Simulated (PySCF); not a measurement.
## How methods differ on the ionisation energy of At

At [Xe] 4f14 5d10 6s2 6p5 (2P) → At⁺ [Xe] 4f14 5d10 6s2 6p4 (3P), as a difference of total energies. Calculation: PySCF 2.14, in def2-TZVPPD with the def2 core potential (60 electrons); scalar relativity through the core potential. Correlated levels: valence and next inner shell: nothing frozen outside the core potential. The calculations carry no spin-orbit coupling.

| method | ionisation energy (eV) |
| --- | --- |
| UHF | 8.975 |
| MP2 (valence and next inner shell) | 9.800 |
| SCS-MP2 (valence and next inner shell) | 9.749 |
| CCSD (valence and next inner shell) | 9.742 |
| CCSD(T) (valence and next inner shell) | 9.791 |

Q: How much does correlation contribute at CCSD(T) (valence and next inner shell)?

A: 9.791 − (8.975) = 0.816 eV, measured against UHF.

Spin-orbit coupling is strong in these open shells (close to jj coupling). The scalar numbers leave it out and a first-order estimate fails, so it can dominate the gap to the real levels.

Errors of the correlated levels include the incompleteness of this basis.

For comparison: 9.318 eV (measured; NIST Atomic Spectra Database, ionization energies).
